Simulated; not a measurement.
Trend from O to Po: ionisation energy by Delta-SCF between NIST ground configurations, and size. All-electron calculation, non-relativistic Kohn-Sham, r2SCAN, spin-polarised, spherical densities, point nucleus; open shells are filled with parallel spins first (spin-orbit coupling, left out, can overturn this in heavy ions); meta-GGA in the generalised Kohn-Sham scheme. Program: a radial shooting solver on a logarithmic mesh with Libxc functionals.

species,configuration,IE (eV),NIST (eV),kind,-e(HOMO) (eV),outermost,<r> outermost (bohr)
O,[He] 2s2 2p4,12.894,13.618,exp.,6.792 (2p),2p,1.35
S,[Ne] 3s2 3p4,9.953,10.360,exp.,5.888 (3p),3p,2.12
Se,[Ar] 3d10 4s2 4p4,9.331,9.752,exp.,5.618 (4p),4p,2.33
Te,[Kr] 4d10 5s2 5p4,8.486,9.010,exp.,5.244 (5p),5p,2.71
Po,[Hg] 6p4,8.101,8.418,exp.,5.050 (6p),6p,2.90

Reference values: NIST Atomic Spectra Database (exp. = measured, semi-emp. = semi-empirical, theory = theoretical value adopted there). Relativity is left out here, which matters for elements this heavy. Open shells are spherical and high-spin; term and fine-structure splittings are not resolved.

Time and hardware: 10 timed runs behind this took 0.09 to 0.33 s of wall time each (median 0.2 s), on one thread (processor not recorded).
